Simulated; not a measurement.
Tb III, 63 electrons, occupied as [Xe] 4f9.

Calculated with a radial shooting solver on a logarithmic mesh with Libxc functionals: Dirac Kohn-Sham, exchange-only LDA, spin-unpolarised, spherical densities, point nucleus; open shells fill j = l - 1/2 first.

Energy parts (eV):
total: -318484.66
kinetic: 348425.93
electron-nucleus: -783736.37
Hartree: 123427.79
exchange: -6602.00

Orbitals (lengths in bohr, moments of r in powers of bohr; <r^-3> diverges for s and p1/2):
orbital,occ.,eigenvalue (eV),<r^-3>,<r^4>,small-component weight
1s1/2,2,-51768.29,-,1.066e-06,5.87e-02
2s1/2,2,-8587.653,-,0.0001679,1.30e-02
2p1/2,2,-8164.069,-,0.0001035,1.31e-02
2p3/2,4,-7418.356,10430,0.0001371,1.21e-02
3s1/2,2,-1913.167,-,0.006494,4.13e-03
3p1/2,2,-1728.669,-,0.005879,4.08e-03
3p3/2,4,-1574.810,2227,0.007257,3.80e-03
3d3/2,4,-1255.957,375.8,0.005208,3.69e-03
3d5/2,6,-1222.359,332.7,0.005559,3.61e-03
4s1/2,2,-387.9890,-,0.1605,1.32e-03
4p1/2,2,-315.7582,-,0.1822,1.24e-03
4p3/2,4,-281.3424,498.3,0.2257,1.14e-03
4d3/2,4,-162.2401,71.33,0.3234,9.71e-04
4d5/2,6,-156.0293,62.17,0.3468,9.43e-04
5s1/2,2,-59.9782,-,5.885,2.72e-04
5p1/2,2,-40.5086,-,10.15,2.13e-04
5p3/2,4,-36.0676,63.10,13.27,1.87e-04
4f5/2,6,-15.8110,8.426,3.811,5.36e-04
4f7/2,3,-15.0267,8.066,4.284,5.23e-04

The highest occupied level is 4f7/2 at -15.027 eV. Summed over all electrons, <r^2> = 39.19 bohr^2, which gives a Langevin (diamagnetic) susceptibility term of -31 x 10^-6 cm^3/mol. The density falls to 0.001 e/bohr^3 at r = 3.45 bohr.

The calculation behind this took 0.14 s on one thread (processor not recorded).
